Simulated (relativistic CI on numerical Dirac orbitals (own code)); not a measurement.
**Ac²²⁺: sensitivity of the levels to the model**

Base calculation: Dirac-Coulomb-Breit CI, orbitals from a KLI potential per configuration, model QED (radiative potential, 1s self-energy scaled to tabulated hydrogen-like ionisation energies), unscaled Slater integrals.

Configurations in the expansion (outside the closed core [Kr] 4d10): 4f¹⁴5s²5p⁵, 4f¹⁴5s5p⁶, 4f¹⁴5s²5p⁴5d, 4f¹⁴5s5p⁵5d, 4f¹⁴5s²5p⁴5f, 4f¹³5s²5p⁶, 4f¹⁴5s5p⁵5f, 4f¹⁴5s²5p⁴5g, 4f¹⁴5s²5p⁴6s, 4f¹⁴5p⁶5d, 4f¹⁴5s5p⁴5d², 4f¹⁴5s5p⁵5g, 4f¹⁴5p⁵5d², 4f¹⁴5p⁴5d³, 4f¹⁴5p⁴5d²5f, 4f¹³5p⁶5d². Double excitations out of closed p, d and f shells are left out; levels of such configurations are missing from the list, as are those of other unlisted configurations, and high levels can miss mixing partners. These lack a partner that the ground configuration has and come out too high: 4f¹⁴5s²5p⁴5g, 4f¹⁴5s²5p⁴6s.

Variants: (1) valence Slater integrals scaled by 0.9; (2) QED terms removed. Shifts of the energy above 4f¹⁴5s²5p⁵ ²P°3/2, in cm⁻¹, for the lowest level and the first level of each name with at least 55 % of one term (blank where a level changes its place among those of its configuration and J or its character, or is not in the variant):

```
             Level     Base   Δ(1)   Δ(2)
 4f¹⁴5s²5p⁵ ²P°3/2        0      0      0
 4f¹⁴5s²5p⁵ ²P°1/2   415011   +433   -176
4f¹⁴5s²5p⁴5d ²D3/2   774660  -1249   +912
4f¹⁴5s²5p⁴5d ⁴F9/2   792549  +3650   +750
   4f¹⁴5s5p⁶ ²S1/2   935270  +4103  +3327
4f¹⁴5s²5p⁴5d ⁴D1/2  1102367  +7505   +747
4f¹⁴5s²5p⁴5d ²G7/2  1151441  +2516   +741
4f¹⁴5s²5p⁴5d ²G9/2  1219490  +2921   +572
 4f¹³5s²5p⁶ ²F°7/2  1514457   -980  -1504
 4f¹³5s²5p⁶ ²F°5/2  1585438   -963  -1724
4f¹⁴5s5p⁵5d ⁴P°1/2  1621380  +7419  +5367
4f¹⁴5s5p⁵5d ⁴F°9/2  1672457  +9516  +3838
4f¹⁴5s²5p⁴6s ⁴P5/2  1711275   -135  -1529
4f¹⁴5s²5p⁴6s ²P3/2  1724014  -1462  -1529
```

At this charge energies of transitions that change n are usually good to better than 1 %, and those within a shell (Δn = 0) to a few per cent.

Ionisation energy from the two ground configurations alone: base 619.283 eV. The NIST ASD value (theoretical) is 640 eV. The gap of more than 2 % comes from missing correlation, or from a tabulated value that is itself an estimate.

LS names give the leading component of a level, which can be under half, so a name can repeat, a term be missing and a line seem to break the LS rules.

Time and hardware: 3 timed runs behind this took 1.6 to 1.8 s of wall time each, on one thread of Arm Neoverse V2. The hosts were shared with other jobs, which can slow a run.
